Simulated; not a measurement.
Reactions of dimethylamine.

Calculated with an electronic-structure code (gas phase, PBE0-D4/def2-TZVP geometries, no zero-point term in ΔE). CBS: MP2 limit from def2 TZ/QZ plus the TZ coupled-cluster correction, frozen cores. This one scheme is used for every species, atoms too. DFT in def2-TZVPP. No spin–orbit coupling; open shells (•) take unrestricted orbitals. Spin–orbit coupling would lower the free atoms: a little for C. For Se outer-core shells are correlated without core-valence functions, so the limit isn't a true one: a few kJ/mol of doubt a bond, and 10 to 20 or more in all where bonds break to atoms. Scalar relativity is left out up to krypton. One conformer a species, not always the lowest.

| reaction | ωB97M-V (kJ/mol) | CCSD(T)/CBS(def2) (kJ/mol) |
| --- | --- | --- |
| dimethylamine → `CCN` | -33 | -35 |
| dimethylamine + `CC[SiH2]S` → `CC[SiH2]SC` + CH₃NH₂ | -14 | -15 |
| dimethylamine → `[CH3]`• + `C[NH]`• | 369 | 371 |
| dimethylamine → `[CH2]` (triplet) + CH₃NH₂ | 412 | 408 |
| dimethylamine + `OCBF` → `COCBF` + CH₃NH₂ | 19 | 21 |
| dimethylamine + `BC=O` → `CBC=O` + CH₃NH₂ | -82 | -81 |
| dimethylamine + `F[C](F)F`• → `C[N]C`• + trifluoromethane | -52 | -49 |
| dimethylamine → 2 C• + 7 H• + N• | 3654 | 3641 |
| dimethylamine + `ClB[SeH]` → `C[Se]BCl` + CH₃NH₂ | -24 | -27 |
| dimethylamine → H• + `C[N]C`• | 422 | 430 |

Largest T1 diagnostic: 0.021, for `BC=O`.

Wall times of runs on species here (3 to 15 atoms): PBE0-D4/def2-TZVPP single point (17 runs), 0.35 to 7 s each on 2 to 4 threads, plus one NVIDIA H100 GPU for one of the runs; PBE0-D4/def2-TZVP vibrational analysis (14 runs), 1.9 s to 5.1 min each on 2 to 4 threads. They ran on various AMD EPYC, Arm Neoverse and Intel Xeon processors (where recorded). Some hosts and some GPUs were shared, so the times are rough. The program was a development build.
